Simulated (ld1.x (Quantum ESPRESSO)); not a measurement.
aluminium TM: all-electron and pseudo phase curves

| Property | Result |
| --- | --- |
| Element | Al (Z = 13) |
| Generator | ld1.x (Quantum ESPRESSO) 7.5 |
| Type | norm-conserving Troullier–Martins (Kleinman–Bylander form) |
| Functional | LDA (PZ) |
| Relativity | scalar-relativistic |
| Frozen core | [He] |
| Valence charge | 11 |
| Reference configuration | 2s2 2p6 3s2 3p0 (charge +1) |
| Partial waves | 2p (bound): rc 0.85 bohr; 2s (bound): rc 0.60 bohr |
| Local potential | the s channel |
| Core correction | a·sin(br)/r model core inside 0.30 bohr |

Occupied shells without a wave of their own: 3s. They enter only through the test configuration that unscreens the potential, and ld1.x also counts them in the model core charge.

The phase is arctan(r·u′/u) with u = r·R(r), unwrapped; energies in Ry, scanned from -11 to 5 Ry. A pole is an energy at which the radial function vanishes at the test radius. The pseudo phase is shifted by a multiple of π to meet the all-electron one at the reference energy, and phase errors are pseudo minus all-electron; the curves can meet again beyond the range given. Levels narrower than the energy grid can be missing from the lists of poles.

**Question.** For each channel, where are the poles, and over which energies does the pseudopotential scatter like the atom?

**Answer.**

```tsv
channel	radius (bohr)	reference energy (Ry)	poles, all-electron	poles, pseudo	unbroken range about the reference energy with phases within 0.05 rad	phase error 1 Ry above the reference energy (rad)
s	0.95	-8.52	-5.12	-5.13	the whole range	-0.000
p	0.95	-5.74	-3.05	-3.03	the whole range	+0.001
```

ld1.x takes every shell without a wave as core, so the model core holds the 3s electrons as well and exchange and correlation see them twice. This cancels in the reference configuration, but the file is broken for other ones, and its errors say nothing about a proper core correction.

Phases in the p channel:

```csv
E (Ry),all-electron,pseudo
-11.00,1.085,1.086
-10.52,1.050,1.052
-10.04,1.007,1.008
-9.56,0.952,0.953
-9.08,0.878,0.880
-8.60,0.776,0.778
-8.12,0.628,0.630
-7.64,0.405,0.408
-7.16,0.076,0.078
-6.68,-0.340,-0.339
-6.20,-0.732,-0.731
-5.72,-1.016,-1.016
-5.24,-1.206,-1.206
-4.76,-1.334,-1.334
-4.28,-1.425,-1.425
-3.80,-1.493,-1.492
-3.32,-1.546,-1.544
-2.84,-1.588,-1.586
-2.36,-1.624,-1.622
-1.88,-1.655,-1.652
-1.40,-1.681,-1.678
-0.92,-1.706,-1.702
-0.44,-1.728,-1.724
0.04,-1.750,-1.745
0.52,-1.770,-1.765
1.00,-1.790,-1.784
1.48,-1.809,-1.802
1.96,-1.829,-1.821
2.44,-1.849,-1.840
2.92,-1.869,-1.859
3.40,-1.891,-1.879
3.88,-1.913,-1.899
4.36,-1.938,-1.921
4.84,-1.963,-1.944
```

Cost: the calculation behind this needed 1.2 s of wall time on one thread (processor not recorded).
